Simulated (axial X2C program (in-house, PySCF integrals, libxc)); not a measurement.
**Curves of FmSH⁺ from open-shell CI on f11 s1**

Calculated with an axial X2C code built on PySCF integrals: two-component X2C with atomic mean-field Coulomb and Gaunt terms, basis Fm dyall-v3z, S dyall-v3z, H dyall-v3z (cores contracted in-house). Orbitals come from Hartree–Fock averaged over the configuration Fm f11 s1; CI then distributes these electrons over the f, s shells of Fm.

Scan along the Fm–S bond with SH moving as one mass, its bond held at 1.340 Å; masses Fm 257.095 u, S 31.972 u, H 1.008 u. Energies in cm⁻¹ from the lowest point; levels are followed by energy order within each Ω. Lowest level at 2.407 Å: 100% f11 s1.

```json
{"R (Å)": "2.239", "(1)Ω=3": "2266", "(1)Ω=4": "2239", "(1)Ω=2": "2369", "(1)Ω=1": "2478", "(1)Ω=5": "2343"}
{"R (Å)": "2.323", "(1)Ω=3": "507", "(1)Ω=4": "501", "(1)Ω=2": "574", "(1)Ω=1": "646", "(1)Ω=5": "597"}
{"R (Å)": "2.407", "(1)Ω=3": "0", "(1)Ω=4": "8", "(1)Ω=2": "40", "(1)Ω=1": "88", "(1)Ω=5": "97"}
{"R (Å)": "2.503", "(1)Ω=3": "548", "(1)Ω=4": "567", "(1)Ω=2": "568", "(1)Ω=1": "597", "(1)Ω=5": "650"}
{"R (Å)": "2.600", "(1)Ω=3": "1969", "(1)Ω=4": "1995", "(1)Ω=2": "1975", "(1)Ω=1": "1991", "(1)Ω=5": "2071"}
{"R (Å)": "2.708", "(1)Ω=3": "4234", "(1)Ω=4": "4264", "(1)Ω=2": "4230", "(1)Ω=1": "4236", "(1)Ω=5": "4333"}
{"R (Å)": "2.840", "(1)Ω=3": "7588", "(1)Ω=4": "7620", "(1)Ω=2": "7577", "(1)Ω=1": "7575", "(1)Ω=5": "7681"}
```

**Question.** Fit the curves (1)Ω=3, (1)Ω=4, (1)Ω=2, (1)Ω=1, (1)Ω=5 near their minima.

**Answer.** From the open-shell CI curves, Te from the lowest:

```csv
level,Te (cm⁻¹),Re (Å),ωe (cm⁻¹)
(1)Ω=3,0,2.406,389.9
(1)Ω=4,8,2.405,389.7
(1)Ω=2,40,2.408,390.1
(1)Ω=1,88,2.410,390.3
(1)Ω=5,97,2.406,389.4
```

Without dynamic correlation distances can be off by several hundredths of an Å (long for ionic bonds, short for multiple bonds) and the wavenumbers are rough.

The 5 lowest curves are shown; the next is (1)Ω=0, from 109 cm⁻¹.

Dynamic correlation is missing, so gaps between terms are too wide and other configurations may lie lower; the lowest level listed is that of this model, not necessarily the ground state. At most 4 roots were kept for each Ω > 0 (twice that for Ω = 0) within 2.2 eV of the lowest, so higher up levels can be missing between those listed; levels with Ω > 0 are doubly degenerate and listed once, Ω = 0 levels singly. The molecule was held linear; bending was not examined. Hydrosulfides and their kin are strongly bent in nature, so this linear model does not describe the real molecule.

Time and hardware: 9 timed runs behind this (inputs of 3 atoms) needed 3.1 to 57 s of wall time each (median 4 s), on one thread of Arm Neoverse V1. The hosts were shared, so the times are rough.
